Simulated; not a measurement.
Q: These are the eigenvalues of the occupied orbitals of an atom or ion with whole-number occupations (Ry). Calculated with a radial shooting solver on a logarithmic mesh with Libxc functionals: non-relativistic Kohn-Sham, r2SCAN, spin-polarised, spherical densities, point nucleus; meta-GGA in the generalised Kohn-Sham scheme.

| orbital | eigenvalue |
|---|---|
| 1s up | -8971.061 |
| 1s down | -8971.061 |
| 2s up | -1588.106 |
| 2s down | -1588.105 |
| 2p up | -1540.872 |
| 2p down | -1540.871 |
| 3s up | -413.2457 |
| 3s down | -413.2222 |
| 3p up | -389.7087 |
| 3p down | -389.6875 |
| 3d up | -345.7757 |
| 3d down | -345.7608 |
| 4s up | -109.6662 |
| 4s down | -109.6626 |
| 4p up | -98.37998 |
| 4p down | -98.37523 |
| 4d up | -77.27547 |
| 4d down | -77.26760 |
| 4f up | -47.84216 |
| 4f down | -47.82624 |
| 5s up | -24.29517 |
| 5s down | -24.23248 |
| 5p up | -19.64706 |
| 5p down | -19.58223 |
| 5d up | -11.37906 |
| 5d down | -11.31063 |
| 6s up | -3.47246 |
| 6s down | -3.44130 |
| 6p up | -2.21476 |
| 6p down | -2.19174 |
| 5f up | -1.58521 |
| 5f down | -1.51953 |
| 7s up | -0.61130 |

Which element is it, and in what charge state? The configuration may be excited. Open shells, if any, are filled with parallel spins first.

A: Z = 101, mendelevium, charge +1: Md+ in [Rn] 5f13 7s1. The list shows which subshells hold electrons but not how many an open one holds; the 1s level, -4485.5 hartree, gives Z - s = 94.7 by -(Z - s)^2/2, which with screening narrows Z to a few neighbours, and the depths of the outer levels then fix element, charge and occupations together.

Time and hardware: the calculation behind this took 0.28 s of wall time on one thread (processor not recorded).
